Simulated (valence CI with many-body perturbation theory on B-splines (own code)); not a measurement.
The numbers below are computed, except where a source is named.
Run record, Pa⁷⁰⁺

The program does CI of the valence electrons with many-body perturbation theory for a frozen closed Dirac-Fock core.

Command, and the settings that its task file holds:

```sh
python run_cv.py task.json out
```

```
atom Pa  Z=91  mass_number=231  rms_radius_fm=5.6995
core [Ar]
valence 4d3
avg = 1
basis = S
breit = 1
cap = 10000
capref = 1200
cscale = 1
de = 0.0
dress = 0
eps = 2e-08
extrap = 1
h = 0.27
hh = 1
l2 = 3
lcore = 6
maxit = 60
n2 = 5
natural = 1
nlev = 21
nno = [3, 3, 3, 3, 1]
nroot = 26
nsp = [3, 3, 2, 2, 0]
pt2 = 1
qed = 1
rpa = 1
s1 = 1
s2 = 1
s3 = 1
screen = 1
tol = 2e-05
whole = 1
```

**Question.** What became of the run, and why?

**Answer.** It gave no result: the start configuration must fill the lowest shells above the core. The program said: "4d is not the lowest shell of its kind above the core".

The calculation behind this lasted 0.3 s of wall time on one thread of Intel Xeon Platinum 8259CL (Skylake/Cascade Lake). The host was shared with other jobs, which can slow a run.
